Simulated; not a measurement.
Reactions of CH7AlGeO, SMILES `C[O][AlH][GeH3]`.

Computed with an electronic-structure code on PBE0-D4/def2-TZVP structures; ΔE is electronic, products minus reactants. CBS: MP2 limit from def2 TZ/QZ plus the TZ coupled-cluster correction, frozen cores. This one scheme is used for every species. For Ge outer-core shells are correlated without core-valence functions, which leaves a few kJ/mol of doubt a bond. Scalar relativity is left out up to krypton. One conformer a species, not always the lowest.

| reaction | CCSD(T)/CBS(def2) (kJ/mol) |
| --- | --- |
| `C[O][AlH][GeH3]` + `NS` → `[NH2][GeH3]` + `C[O][AlH][SH]` | -189 |
| `C[O][AlH][GeH3]` + `C=C` → `C[O][AlH2]` + `C=[CH][GeH3]` | 45 |
| `C[O][AlH][GeH3]` + `CC(=N)S` → `C[O][AlH][SH]` + `C[C](=N)[GeH3]` | ? |
| `C[O][AlH][GeH3]` + `NC=O` → `O=C[NH][GeH3]` + `C[O][AlH2]` | 15 |
| `C[O][AlH][GeH3]` + H₂ → `C[O][AlH2]` + GeH₄ | 13 |
| `C[O][AlH][GeH3]` + CH₃SH → `C[S][GeH3]` + `C[O][AlH2]` | ? |
| `C[O][AlH][GeH3]` + `O=CO` → `[AlH2][GeH3]` + `COC(=O)O` | 131 |
| `C[O][AlH][GeH3]` + CH₃OH → `C[O][AlH][O]C` + GeH₄ | -105 |
| `C[O][AlH][GeH3]` + `BNC=C` → `B[N]([GeH3])C=C` + `C[O][AlH2]` | ? |
| `C[O][AlH][GeH3]` + `O[SiH](S)[SiH2][SiH3]` → `C[O][AlH][SiH2][SiH3]` + `O[SiH](S)[GeH3]` | 8 |

Problem. Fill in the missing values. (An estimate is asked.)

Solution. The calculation gave: `C[O][AlH][GeH3]` + `CC(=N)S` → `C[O][AlH][SH]` + `C[C](=N)[GeH3]`: -89.2 kJ/mol; `C[O][AlH][GeH3]` + CH₃SH → `C[S][GeH3]` + `C[O][AlH2]`: -11.3 kJ/mol; `C[O][AlH][GeH3]` + `BNC=C` → `B[N]([GeH3])C=C` + `C[O][AlH2]`: +31.3 kJ/mol.

Largest T1 diagnostic: 0.016, for `O=CO`.

Wall times of runs on species here (2 to 14 atoms): PBE0-D4/def2-TZVP relaxation (25 runs), 0.15 s to 3.4 min each on 2 to 4 threads, plus one NVIDIA H100 GPU for one of the runs; PBE0-D4/def2-TZVP vibrational analysis (20 runs), 0.15 s to 2.8 min each on 2 to 4 threads. They ran on various AMD EPYC, Arm Neoverse and Intel Xeon processors (where recorded). Some hosts and some GPUs were shared, so the times are rough. The program was a development build.
